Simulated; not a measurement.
Harmonic frequencies (cm⁻¹) at PBE0-D4/def2-TZVP from the program: 90, 135, 172, 232, 395, 519, 606, 661, 744, 754, 818, 857, 1055, 1105, 1270, 2277, 2712, 3159.

Each molecule was computed in one conformer, which needn't be the lowest.

Question: Which molecule is it?
A. `[OH][SbH][OH]`
B. `F[SiH]1CO1`
C. `[SiH3][SiH]1OPS1`
D. `S[Si@H]1O[C@@H]1Cl`

Answer: D.

Wall times of runs on species here: PBE0-D4/def2-TZVP vibrational analysis (4 runs), 51 s to 2.8 min each. They ran on 2 to 4 threads of Arm Neoverse V2 (where recorded). Some shared hosts; development build.
